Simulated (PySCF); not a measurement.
## `CO[C@H]1C[C@@H](C)[S@@]1=O`, C₅H₁₀O₂S

Molfile (atoms numbered from 1):
```
C5H10O2S
     RDKit          3D

 18 18  0  0  0  0  0  0  0  0999 V2000
    2.8774   -0.2026    0.3991 C   0  0  0  0  0  0  0  0  0  0  0  0
    1.8185   -0.8040   -0.3108 O   0  0  0  0  0  0  0  0  0  0  0  0
    0.8394    0.0923   -0.6867 C   0  0  1  0  0  0  0  0  0  0  0  0
   -0.3900   -0.5459   -1.3171 C   0  0  0  0  0  0  0  0  0  0  0  0
   -1.4285    0.3333   -0.6243 C   0  0  1  0  0  0  0  0  0  0  0  0
   -2.6785   -0.3441   -0.1168 C   0  0  0  0  0  0  0  0  0  0  0  0
   -0.2091    0.8310    0.7178 S   0  0  0  0  0  4  0  0  0  0  0  0
   -0.0356    2.2848    0.7034 O   0  0  0  0  0  0  0  0  0  0  0  0
    2.5077    0.2767    1.3129 H   0  0  0  0  0  0  0  0  0  0  0  0
    3.3853    0.5504   -0.2137 H   0  0  0  0  0  0  0  0  0  0  0  0
    3.5727   -0.9991    0.6532 H   0  0  0  0  0  0  0  0  0  0  0  0
    1.2383    0.9502   -1.2454 H   0  0  0  0  0  0  0  0  0  0  0  0
   -0.4623   -1.5803   -0.9815 H   0  0  0  0  0  0  0  0  0  0  0  0
   -0.4098   -0.5277   -2.4064 H   0  0  0  0  0  0  0  0  0  0  0  0
   -1.6541    1.2359   -1.1921 H   0  0  0  0  0  0  0  0  0  0  0  0
   -2.4211   -1.1907    0.5164 H   0  0  0  0  0  0  0  0  0  0  0  0
   -3.2803   -0.7068   -0.9490 H   0  0  0  0  0  0  0  0  0  0  0  0
   -3.2785    0.3528    0.4644 H   0  0  0  0  0  0  0  0  0  0  0  0
  1  2  1  0
  2  3  1  0
  3  4  1  0
  4  5  1  0
  5  6  1  0
  7  5  1  6
  7  8  2  0
  7  3  1  0
  1  9  1  0
  1 10  1  0
  1 11  1  0
  3 12  1  6
  4 13  1  0
  4 14  1  0
  5 15  1  6
  6 16  1  0
  6 17  1  0
  6 18  1  0
M  END
```

Computed with TDDFT CAM-B3LYP/def2-SVPD circular dichroism and optical rotation, one conformer, gas phase (PySCF). Geometry: GFN2-xTB.

The molecule is flexible and this is one conformer; a measurement averages over conformers.

(1) Draw the ECD and absorption spectra from the lowest 8 states, each a Gaussian of half-width 0.3 eV at 1/e height.

## Answers

(1) 
| E (eV) | λ (nm) | Δε (L mol⁻¹ cm⁻¹) | ε (L mol⁻¹ cm⁻¹) |
| --- | --- | --- | --- |
| 4.69 | 264 | 0.00 | 149 |
| 4.84 | 256 | -0.01 | 617 |
| 4.99 | 248 | -0.15 | 1550 |
| 5.14 | 241 | -0.78 | 2380 |
| 5.29 | 234 | -2.27 | 2270 |
| 5.44 | 228 | -3.95 | 1410 |
| 5.59 | 222 | -4.33 | 648 |
| 5.74 | 216 | -3.74 | 336 |
| 5.89 | 210 | -4.03 | 411 |
| 6.04 | 205 | -4.50 | 786 |
| 6.19 | 200 | -1.95 | 1520 |
| 6.34 | 195 | +3.59 | 2780 |
| 6.49 | 191 | +7.10 | 4350 |
| 6.64 | 187 | +5.54 | 5380 |
| 6.79 | 183 | +3.12 | 4980 |
| 6.94 | 179 | +4.37 | 3270 |
| 7.09 | 175 | +6.79 | 1530 |

Δε uses R in velocity form, ε uses f in length form. Only the states computed contribute, so the short-wavelength end is incomplete.

Cost: the PySCF run behind this (18 atoms in its input) took 2.3 min (wall time) on one thread of Intel Xeon Platinum 8259CL, with a peak memory of 1.1 GiB. The host was shared with other jobs, which can slow a run.
